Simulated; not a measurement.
Values are calculated unless marked as measured or tabulated.
Ionisation ladder of rhenium, from Re44+ to Re65+. Each ion is in the ground configuration listed by NIST, and IE = E(next ion) - E(this ion). Code: a radial shooting solver on a logarithmic mesh with Libxc functionals. Model: scalar-relativistic Kohn-Sham, LDA (Slater exchange, VWN5 correlation), spin-polarised, spherical densities, finite nucleus; open shells are filled with parallel spins first (spin-orbit coupling, left out, can overturn this in heavy ions); Fermi nuclear charge, rms radius 5.3698 fm.

[
 {"species": "Re44+", "configuration": "[Ar] 3d10 4s2 4p1", "E (hartree)": "-15369.2269", "IE, Delta-SCF (eV)": "2231.9", "-e(HOMO) (eV)": "2205.4", "HOMO": "4p up", "<r> HOMO (bohr)": "0.396", "IE, NIST (eV)": "2302", "kind": "theory", "error (eV)": "-70.1"},
 {"species": "Re45+", "configuration": "[Ar] 3d10 4s2", "E (hartree)": "-15287.2071", "IE, Delta-SCF (eV)": "2463.3", "-e(HOMO) (eV)": "2437.4", "HOMO": "4s", "<r> HOMO (bohr)": "0.385", "IE, NIST (eV)": "2450", "kind": "theory", "error (eV)": "+13.3"},
 {"species": "Re46+", "configuration": "[Ar] 3d10 4s1", "E (hartree)": "-15196.6836", "IE, Delta-SCF (eV)": "2525.4", "-e(HOMO) (eV)": "2499.5", "HOMO": "4s up", "<r> HOMO (bohr)": "0.383", "IE, NIST (eV)": "2514.5", "kind": "semi-emp.", "error (eV)": "+10.9"},
 {"species": "Re47+", "configuration": "[Ar] 3d10", "E (hartree)": "-15103.8768", "IE, Delta-SCF (eV)": "4240.4", "-e(HOMO) (eV)": "4178.4", "HOMO": "3d", "<r> HOMO (bohr)": "0.173", "IE, NIST (eV)": "4214", "kind": "exp.", "error (eV)": "+26.4"},
 {"species": "Re48+", "configuration": "[Ar] 3d9", "E (hartree)": "-14948.0462", "IE, Delta-SCF (eV)": "4369.3", "-e(HOMO) (eV)": "4306.8", "HOMO": "3d down", "<r> HOMO (bohr)": "0.172", "IE, NIST (eV)": "4335", "kind": "theory", "error (eV)": "+34.3"},
 {"species": "Re49+", "configuration": "[Ar] 3d8", "E (hartree)": "-14787.4775", "IE, Delta-SCF (eV)": "4499.3", "-e(HOMO) (eV)": "4436.3", "HOMO": "3d down", "<r> HOMO (bohr)": "0.171", "IE, NIST (eV)": "4468", "kind": "theory", "error (eV)": "+31.3"},
 {"species": "Re50+", "configuration": "[Ar] 3d7", "E (hartree)": "-14622.1325", "IE, Delta-SCF (eV)": "4630.1", "-e(HOMO) (eV)": "4566.8", "HOMO": "3d down", "<r> HOMO (bohr)": "0.170", "IE, NIST (eV)": "4609", "kind": "theory", "error (eV)": "+21.1"},
 {"species": "Re51+", "configuration": "[Ar] 3d6", "E (hartree)": "-14451.9780", "IE, Delta-SCF (eV)": "4761.7", "-e(HOMO) (eV)": "4698.1", "HOMO": "3d down", "<r> HOMO (bohr)": "0.168", "IE, NIST (eV)": "4745", "kind": "theory", "error (eV)": "+16.7"},
 {"species": "Re52+", "configuration": "[Ar] 3d5", "E (hartree)": "-14276.9878", "IE, Delta-SCF (eV)": "4930.7", "-e(HOMO) (eV)": "4864.8", "HOMO": "3d up", "<r> HOMO (bohr)": "0.167", "IE, NIST (eV)": "4877", "kind": "theory", "error (eV)": "+53.7"},
 {"species": "Re53+", "configuration": "[Ar] 3d4", "E (hartree)": "-14095.7879", "IE, Delta-SCF (eV)": "5067.7", "-e(HOMO) (eV)": "5001.3", "HOMO": "3d up", "<r> HOMO (bohr)": "0.166", "IE, NIST (eV)": "5099", "kind": "theory", "error (eV)": "-31.3"},
 {"species": "Re54+", "configuration": "[Ar] 3d3", "E (hartree)": "-13909.5542", "IE, Delta-SCF (eV)": "5205.6", "-e(HOMO) (eV)": "5138.8", "HOMO": "3d up", "<r> HOMO (bohr)": "0.164", "IE, NIST (eV)": "5236", "kind": "theory", "error (eV)": "-30.4"},
 {"species": "Re55+", "configuration": "[Ar] 3d2", "E (hartree)": "-13718.2502", "IE, Delta-SCF (eV)": "5344.5", "-e(HOMO) (eV)": "5277.2", "HOMO": "3d up", "<r> HOMO (bohr)": "0.163", "IE, NIST (eV)": "5388", "kind": "theory", "error (eV)": "-43.5"},
 {"species": "Re56+", "configuration": "[Ar] 3d1", "E (hartree)": "-13521.8441", "IE, Delta-SCF (eV)": "5484.0", "-e(HOMO) (eV)": "5416.4", "HOMO": "3d up", "<r> HOMO (bohr)": "0.162", "IE, NIST (eV)": "5528", "kind": "theory", "error (eV)": "-44.0"},
 {"species": "Re57+", "configuration": "[Ar]", "E (hartree)": "-13320.3120", "IE, Delta-SCF (eV)": "6031.9", "-e(HOMO) (eV)": "5973.6", "HOMO": "3p", "<r> HOMO (bohr)": "0.182", "IE, NIST (eV)": "5919", "kind": "theory", "error (eV)": "+112.9"},
 {"species": "Re58+", "configuration": "[Ne] 3s2 3p5", "E (hartree)": "-13098.6432", "IE, Delta-SCF (eV)": "6154.9", "-e(HOMO) (eV)": "6096.8", "HOMO": "3p down", "<r> HOMO (bohr)": "0.181", "IE, NIST (eV)": "6042", "kind": "theory", "error (eV)": "+112.9"},
 {"species": "Re59+", "configuration": "[Ne] 3s2 3p4", "E (hartree)": "-12872.4556", "IE, Delta-SCF (eV)": "6276.2", "-e(HOMO) (eV)": "6219.1", "HOMO": "3p down", "<r> HOMO (bohr)": "0.180", "IE, NIST (eV)": "6176", "kind": "theory", "error (eV)": "+100.2"},
 {"species": "Re60+", "configuration": "[Ne] 3s2 3p3", "E (hartree)": "-12641.8103", "IE, Delta-SCF (eV)": "6433.2", "-e(HOMO) (eV)": "6373.0", "HOMO": "3p up", "<r> HOMO (bohr)": "0.179", "IE, NIST (eV)": "6300", "kind": "theory", "error (eV)": "+133.2"},
 {"species": "Re61+", "configuration": "[Ne] 3s2 3p2", "E (hartree)": "-12405.3959", "IE, Delta-SCF (eV)": "6558.9", "-e(HOMO) (eV)": "6499.0", "HOMO": "3p up", "<r> HOMO (bohr)": "0.178", "IE, NIST (eV)": "6810", "kind": "theory", "error (eV)": "-251.1"},
 {"species": "Re62+", "configuration": "[Ne] 3s2 3p1", "E (hartree)": "-12164.3606", "IE, Delta-SCF (eV)": "6682.9", "-e(HOMO) (eV)": "6624.0", "HOMO": "3p up", "<r> HOMO (bohr)": "0.178", "IE, NIST (eV)": "6952", "kind": "theory", "error (eV)": "-269.1"},
 {"species": "Re63+", "configuration": "[Ne] 3s2", "E (hartree)": "-11918.7694", "IE, Delta-SCF (eV)": "7249.6", "-e(HOMO) (eV)": "7196.6", "HOMO": "3s", "<r> HOMO (bohr)": "0.180", "IE, NIST (eV)": "7230", "kind": "theory", "error (eV)": "+19.6"},
 {"species": "Re64+", "configuration": "[Ne] 3s1", "E (hartree)": "-11652.3508", "IE, Delta-SCF (eV)": "7384.0", "-e(HOMO) (eV)": "7330.9", "HOMO": "3s up", "<r> HOMO (bohr)": "0.180", "IE, NIST (eV)": "7366", "kind": "theory", "error (eV)": "+18.0"},
 {"species": "Re65+", "configuration": "[Ne]", "E (hartree)": "-11380.9940", "IE, Delta-SCF (eV)": "16513.6", "-e(HOMO) (eV)": "16353.0", "HOMO": "2p", "<r> HOMO (bohr)": "0.0670", "IE, NIST (eV)": "16080", "kind": "theory", "error (eV)": "+433.6"}
]

Reference values: NIST Atomic Spectra Database (exp. = measured, semi-emp. = semi-empirical, theory = theoretical value adopted there). The ionisation energy per charge of the ion left behind rises most, in proportion, at Re65+ ([Ne]), from 113.60 to 250.21 eV. Open shells are spherical and high-spin; term and fine-structure splittings are not resolved. Spin-orbit splitting is averaged out at the scalar-relativistic level.

Cost: 23 timed runs behind this took 0.07 to 0.17 s of wall time each (median 0.12 s), on one thread (processor not recorded).
